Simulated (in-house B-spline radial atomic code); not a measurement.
Ionisation energies along the 60-electron series, configuration [Kr] 4d10 4f14, as differences of self-consistent energies. Dirac energy differences include first-order Breit, QED and recoil terms. NIST's values go from ground level to ground level; the uncertainty of those that are theory runs from under 0.1 % in few-electron ions to several per cent in heavy many-electron ones. Computed with a B-spline radial code for spherical atoms: Dirac-Hartree-Fock, average of the configuration, finite nuclei.

For ions that NIST doesn't list, the configuration is carried over from the isoelectronic series.

```
  ion  configuration after  ionisation energy (eV)  IE/(q+1)² (eV)  Breit and QED recoil part (eV)  tabulated value (eV)    tabulated kind  computed minus tabulated (eV)
Lr43+       [Kr] 4d10 4f13                  2178.6          1.1253                        -0.78657                  2010  tabulated theory                          168.6
Rf44+       [Kr] 4d10 4f13                  2269.2          1.1206                        -0.85115                     -                 -                              -
Db45+       [Kr] 4d10 4f13                  2361.6           1.116                        -0.91864                     -                 -                              -
Sg46+       [Kr] 4d10 4f13                       ?               ?                               ?                     -                 -                              -
Bh47+       [Kr] 4d10 4f13                       ?               ?                               ?                     -                 -                              -
Hs48+       [Kr] 4d10 4f13                  2648.8          1.1032                         -1.1391                     -                 -                              -
Mt49+       [Kr] 4d10 4f13                  2748.0          1.0992                         -1.2188                     -                 -                              -
```

Question: Fill in the row of Sg46+.

Answer: ionisation energy (eV): 2455.6; IE/(q+1)² (eV): 1.1116; Breit and QED recoil part (eV): -0.98909.

Question: Fill in the row of Bh47+.

Answer: ionisation energy (eV): 2551.3; IE/(q+1)² (eV): 1.1074; Breit and QED recoil part (eV): -1.0626.

Where a p, d or f electron is removed, the computed value is a mean over both j, so it misses the tabulated one by a part of the spin-orbit splitting; averaging over terms and missing correlation add to the gap, relatively most at low charge.

Timing: 14 timed runs behind this needed 0.57 to 1.4 s of wall time each (median 0.88 s), on one thread (processor not recorded).
